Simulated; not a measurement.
Values are calculated unless marked as measured or tabulated.
All-electron atom: Tl+ in [Hg] (the NIST ground configuration). Level of theory: scalar-relativistic Kohn-Sham, PW91, spin-polarised, spherical densities, point nucleus (a radial shooting solver on a logarithmic mesh with Libxc functionals).

Normalised radial functions P(r) = r R(r), r in bohr:

r               5p       6s
0.0009677   0.0026   0.0300
0.001127    0.0033   0.0334
0.001312    0.0043   0.0370
0.001515    0.0054   0.0408
0.001763    0.0069   0.0450
0.002053    0.0089   0.0494
0.002371    0.0113   0.0537
0.00276     0.0144   0.0583
0.003213    0.0184   0.0629
0.00374     0.0235   0.0672
0.00432     0.0296   0.0709
0.005029    0.0375   0.0740
0.005854    0.0475   0.0760
0.006761    0.0591   0.0765
0.007871    0.0740   0.0750
0.009163    0.0920   0.0710
0.01067     0.1135   0.0637
0.01232     0.1372   0.0535
0.01434     0.1655   0.0387
0.0167      0.1966   0.0196
0.01928     0.2275  -0.0021
0.02245     0.2595  -0.0281
0.02613     0.2876  -0.0556
0.03042     0.3071  -0.0820
0.03513     0.3124  -0.1027
0.0409      0.2977  -0.1160
0.04762     0.2556  -0.1158
0.05499     0.1862  -0.0996
0.06402     0.0809  -0.0640
0.07453    -0.0517  -0.0111
0.08676    -0.1970   0.0523
0.1002     -0.3244   0.1110
0.1167     -0.4172   0.1558
0.1358     -0.4345   0.1662
0.1568     -0.3586   0.1336
0.1826     -0.1771   0.0543
0.2126      0.0819  -0.0553
0.2474      0.3586  -0.1635
0.2858      0.5636  -0.2289
0.3327      0.6433  -0.2270
0.3873      0.5355  -0.1402
0.4473      0.2639   0.0039
0.5207     -0.1438   0.1780
0.6062     -0.5793   0.3166
0.7057     -0.9380   0.3674
0.815      -1.1369   0.3098
0.9488     -1.1704   0.1438
1.105      -1.0467  -0.0926
1.276      -0.8396  -0.3319
1.485      -0.5933  -0.5495
1.729      -0.3732  -0.6938
2.013      -0.2079  -0.7482
2.324      -0.1059  -0.7199
2.706      -0.0451  -0.6238
3.15       -0.0163  -0.4884
3.638      -0.0052  -0.3527
4.235      -0.0013  -0.2268
4.93       -0.0002  -0.1308
5.74       0.0000  -0.0646
6.629      0.0000  -0.0280
7.717      0.0000  -0.0098

5p: eigenvalue -83.473 eV, 3 radial nodes at r = 0.0704, 0.203, 0.495 bohr, <r> = 1.01 bohr, 90 % of the charge inside 1.46 bohr. 6s: eigenvalue -16.401 eV, 5 radial nodes at r = 0.0190, 0.0766, 0.197, 0.446, 1.04 bohr, <r> = 2.39 bohr, 90 % of the charge inside 3.50 bohr.

The calculation behind this took 0.34 s on one thread (processor not recorded).
